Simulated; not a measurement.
One change: `FC[B](Cl)[GaH2]` becomes `CB(Cl)CF`.

PBE0-D4/def2-TZVP geometries, multiplicity 1. Each molecule was computed in one conformer, which needn't be the lowest.

Scalar relativity is left out up to krypton.

```json
{"property": "HOMO energy (B3LYP/def2-TZVPP) / eV", "`FC[B](Cl)[GaH2]`": "-7.27"}
{"property": "HOMO energy (PBE/def2-TZVPP) / eV", "`FC[B](Cl)[GaH2]`": "-6.26"}
{"property": "HOMO–LUMO gap (B3LYP/def2-TZVPP) / eV", "`FC[B](Cl)[GaH2]`": "5.21"}
{"property": "LUMO energy (B3LYP/def2-TZVPP) / eV", "`FC[B](Cl)[GaH2]`": "-2.06"}
{"property": "LUMO energy (PBE0/def2-TZVPP) / eV", "`FC[B](Cl)[GaH2]`": "-1.88"}
{"property": "ideal-gas entropy at 298 K and 1 bar (rigid rotor, harmonic PBE0-D4/def2-TZVP) / J/(mol·K)", "`FC[B](Cl)[GaH2]`": "371"}
```

(1) What does the change do to each property? (Estimate.)

Answers

(1) Computed: 
```json
{"property": "HOMO energy (B3LYP/def2-TZVPP) / eV", "`CB(Cl)CF`": "-8.28", "shift": "-1.01"}
{"property": "HOMO energy (PBE/def2-TZVPP) / eV", "`CB(Cl)CF`": "-7.02", "shift": "-0.76"}
{"property": "HOMO–LUMO gap (B3LYP/def2-TZVPP) / eV", "`CB(Cl)CF`": "7.02", "shift": "1.81"}
{"property": "LUMO energy (B3LYP/def2-TZVPP) / eV", "`CB(Cl)CF`": "-1.26", "shift": "0.80"}
{"property": "LUMO energy (PBE0/def2-TZVPP) / eV", "`CB(Cl)CF`": "-1.05", "shift": "0.83"}
{"property": "ideal-gas entropy at 298 K and 1 bar (rigid rotor, harmonic PBE0-D4/def2-TZVP) / J/(mol·K)", "`CB(Cl)CF`": "349", "shift": "-22"}
```

With PBE0 the HOMO falls by 1.05 eV and the LUMO rises by 0.83 eV, so the gap widens by about 1.88 eV. PBE moves the HOMO by -0.76 eV and ωB97M-V by -1.24 eV. The zero-point energy changes by 61.7 kJ/mol with +3 modes. Modes under 60 cm⁻¹, often nearly free rotors, make the harmonic entropy too high.

B3LYP here is the variant with VWN-RPA as its local correlation; programs differ in this.

Positive LUMOs are unbound, so they and the gaps depend on the basis.

Wall-clock times of runs on species here (9 to 10 atoms): PBE0-D4/def2-TZVPP single point (2 runs), 2.1 to 6.5 s each; B97M-V/def2-TZVPP single point (2 runs), 5.5 to 12 s each; wB97M-V/def2-TZVPP single point (2 runs), 7 to 19 s each; PBE0-D4/def2-TZVP relaxation (2 runs), 60 to 96 s each; PBE0-D4/def2-TZVP vibrational analysis (2 runs), 1.8 to 5.1 min each. They ran on 4 threads of Intel Xeon Platinum 8488C or Intel Xeon at 2.5 GHz. The hosts were shared, so the times are rough. The program was a development build.
